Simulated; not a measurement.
A set of 12 reactions (redistribution), with CCSD(T)/CBS values in kJ/mol:

| reaction | ΔE |
| --- | --- |
| `[SiH3][SnH2][SiH3]` + `BB1OCC1O` → `[BH2][SnH2][SiH3]` + `OC1COB1[SiH3]` | 37.6 |
| `[SH][Mg][SH]` + `C[N](C)[Ge][F]` → `C[N](C)[Mg][SH]` + `[F][Ge][SH]` | 80.0 |
| `BOCC` + `N[SiH2]C[Si](N)(F)F` → `CCOBF` + `N[SiH2]C[SiH](N)F` | 14.1 |
| `[SH][Mg][SH]` + `C[O][Ge][NH2]` → `C[O][Mg][SH]` + `[NH2][Ge][SH]` | 0.0 |
| `O[SiH2]N[Si](O)(F)F` + `O[Si@H](F)N[Si@H](O)Cl` → `O[SiH](F)N[Si](O)(F)F` + `O[SiH2]N[SiH](O)Cl` | 7.4 |
| `[CH3][GeH]([F])[F]` + `[CH3][Sb]([NH2])[SiH3]` → `[CH3][Ge]([F])([F])[SiH3]` + `[CH3][SbH][NH2]` | 16.4 |
| `NC[SiH]([SiH3])S` + `BNC[CH2][AlH2]` → `BN[SiH]([SiH3])S` + `NCC[CH2][AlH2]` | -63.3 |
| `C[O][GeH]([CH3])[SeH]` + `O/C=C/BF` → `C[O][GeH]([F])[SeH]` + `CB/C=C/O` | 78.7 |
| `B[NH][AlH][Cl]` + `[OH][Al]([F])[O][SiH3]` → `B[O][Al]([OH])[F]` + `[SiH3][NH][AlH][Cl]` | 40.3 |
| `C[O][SnH2][F]` + `C[CH2][Al]([CH3])[OH]` → `C[CH2][SnH2][F]` + `C[O][Al]([CH3])[OH]` | -109.7 |
| `[CH3][GeH]([F])[F]` + `C/[C]([GeH3])=C\F` → `[CH3][Ge]([CH3])([F])[F]` + `F/C=[CH]/[GeH3]` | -41.3 |
| `CCB(Cl)Br` + `[CH3][ZnH]` → `ClBBr` + `C[CH2][Zn][CH3]` | 37.3 |

Calculated with an electronic-structure code (gas phase, PBE0-D4/def2-TZVP geometries, no zero-point term in ΔE). CCSD(T)/CBS is the MP2 limit (def2-TZVPP, def2-QZVPP) plus CCSD(T) − MP2 in def2-TZVPP, frozen cores. Double bonds are as drawn, so ΔE can hold a change between cis and trans. DFT in def2-TZVPP. B3LYP here is the variant with VWN-RPA as its local correlation; programs differ in this. Elements past krypton have def2 core potentials. For Br, Ge, Mg, Sb, Se, Sn outer-core shells are correlated without core-valence functions, which leaves a few kJ/mol of doubt a bond. Scalar relativity is left out up to krypton. Each species was taken in one conformer, which may not be the lowest. Close contacts that the SMILES don't draw, and that count in the energies: Al···N 2.27 Å in `BNC[CH2][AlH2]`; H···Al 1.99 Å in `B[NH][AlH][Cl]`.

(1) Give the mean, mean absolute and largest difference (level minus CCSD(T)/CBS, kJ/mol) for: PBE-D4, PBE0-D4, ωB97X-V, B2PLYP, PBE, r2SCAN, B3LYP, HF/def2-TZVPP, SCS-MP2/def2-TZVPP, CCSD/def2-TZVPP, HF/def2-QZVPP, HF/CBS(def2), MP2/CBS(def2), CCSD/CBS(def2). (Estimate.)

The largest T1 diagnostic in the set is 0.015, for `[F][Ge][SH]` (customary mark 0.02).

CCSD(T)/CBS is a level of theory with its own doubt, and the functionals carry their triple-zeta basis error, so these figures describe this set and don't rank the functionals.

Results:

(1) The calculation gave: 
```
             level  mean  mean absolute  largest
            PBE-D4   0.1            4.4    -10.1
           PBE0-D4   1.0            3.2     -7.4
           ωB97X-V   0.7            3.6      6.7
            B2PLYP  -1.8            2.5     -5.1
               PBE  -1.1            4.8    -12.3
            r2SCAN   0.1            2.5     -5.1
             B3LYP  -3.3            4.2     -8.5
     HF/def2-TZVPP  -2.1            6.1    -17.8
SCS-MP2/def2-TZVPP  -0.9            2.0     -4.9
   CCSD/def2-TZVPP  -0.8            2.7     -5.8
     HF/def2-QZVPP  -2.3            5.8    -16.8
      HF/CBS(def2)  -2.3            5.8    -16.7
     MP2/CBS(def2)   0.3            1.9      6.6
    CCSD/CBS(def2)  -0.6            1.2     -2.4
```

Wall times of runs on species here (4 to 15 atoms): PBE-D4/def2-TZVPP single point (46 runs), 0.8 to 12 s each on 2 to 4 threads, plus one NVIDIA H100 GPU for 8 of the runs; PBE0-D4/def2-TZVPP single point (46 runs), 0.95 to 15 s each on 2 to 4 threads, plus one NVIDIA H100 GPU for 8 of the runs; MP2/def2-QZVPP single point (42 runs), 4 to 41 s each on 2 to 4 threads, plus one NVIDIA H100 GPU for 10 of the runs; PBE0-D4/def2-TZVP relaxation (46 runs), 3.7 s to 1.9 min each on 2 to 4 threads, plus one NVIDIA H100 GPU for 11 of the runs; PBE0-D4/def2-TZVP vibrational analysis (28 runs), 18 s to 3.2 min each on 2 to 4 threads, plus one NVIDIA H100 GPU for one of the runs; CCSD(T)/def2-QZVPP single point (2 runs), 1.9 to 2.1 min each on 4 threads. They ran on various AMD EPYC, Arm Neoverse and Intel Xeon processors (where recorded). Some hosts and some GPUs were shared, so the times are rough. The program was a development build.
